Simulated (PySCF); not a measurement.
Spectra and structures to be paired. Computed with PySCF 2.14.0, density-fitted response routines, TDDFT CAM-B3LYP/def2-SVPD, vertical, gas phase, core orbitals frozen in the response. Geometries: PBE0-D3(BJ)/def2-SVP; one conformer of each isolated species. Triplets are in the Tamm–Dancoff approximation. Atoms past krypton carry core potentials; spin–orbit coupling is left out.

A. `F[Se](F)(F)(F)(F)F`
B. `C[S@@](=O)c1cncn1[SiH3]`
C. `P[SiH2][GeH3]`
D. `C[O][Au]<-[C-]#[O+]`

Lowest singlet levels (six at most, fewer where fewer were computed) with oscillator strengths:

1. 7.00 eV (f 0.000 summed over 3 states); 7.81 eV (f 0.000 summed over 3 states); 8.20 eV (f 0.205 summed over 3 states) [of 10 roots; the last level is left out, as the window may have cut its degenerate partner]; T1 6.52 eV
2. 4.18 eV (f 0.000); 4.52 eV (f 0.028); 4.68 eV (f 0.014); 4.98 eV (f 0.113); 5.82 eV (f 0.021); 6.00 eV (f 0.120); T1 3.99 eV
3. 6.42 eV (f 0.025); 6.62 eV (f 0.021); 6.84 eV (f 0.146); 7.14 eV (f 0.111); 7.20 eV (f 0.006); 7.22 eV (f 0.032); T1 5.60 eV
4. 5.57 eV (f 0.073); 5.92 eV (f 0.137); 6.16 eV (f 0.021); 6.35 eV (f 0.008); 6.51 eV (f 0.009); 6.71 eV (f 0.017); T1 4.18 eV

Task: Match each spectrum to its molecule.

Result: 1 = A, 2 = D, 3 = C, 4 = B.
- A: S1 at 7.00 eV, HOMO-2/HOMO-1/HOMO→LUMO (98%); Löwdin shares by element: HOMO (one of a set within 0.03 eV) fluorine 98% or more; LUMO fluorine 39% or more, selenium 22% (atoms not listed hold the other 39%); HOMO -14.52 and LUMO -3.13 eV; point group Oh, 6 of its 9 listed states under f = 0.0005.
- B: S1 at 5.57 eV, HOMO→LUMO (63%), HOMO→LUMO+1 (18%); Löwdin shares by element: HOMO carbon 57% or more, sulfur 10% (atoms not listed hold the other 33%); LUMO carbon 31% or more, sulfur 29% (atoms not listed hold the other 40%); HOMO -8.36 and LUMO 0.32 eV.
- C: S1 at 6.42 eV, HOMO→LUMO+2 (36%), HOMO→LUMO (31%), HOMO→LUMO+3 (21%); Löwdin shares by element: HOMO phosphorus 64%, silicon 16%, hydrogen 13% or more; LUMO germanium 34%, silicon 18%, phosphorus 13%, hydrogen 8% or more (atoms not listed hold the other 26%); HOMO -8.87 and LUMO 0.73 eV.
- D: S1 at 4.18 eV, HOMO→LUMO (95%); for S1 the Löwdin share of gold is 9% in HOMO and 30% in LUMO; HOMO -8.31 and LUMO -1.08 eV.

A slash joins orbitals within 0.01 eV of each other, whose weights are summed (≥ marks a lower bound).

Cost: 4 timed runs behind this (TDDFT CAM-B3LYP/def2-SVPD; inputs of 7 to 17 atoms) took 46 s to 9.4 min of wall time each, on one thread of Intel Xeon Platinum 8259CL (where recorded). Some hosts were shared with other jobs, which can slow a run.
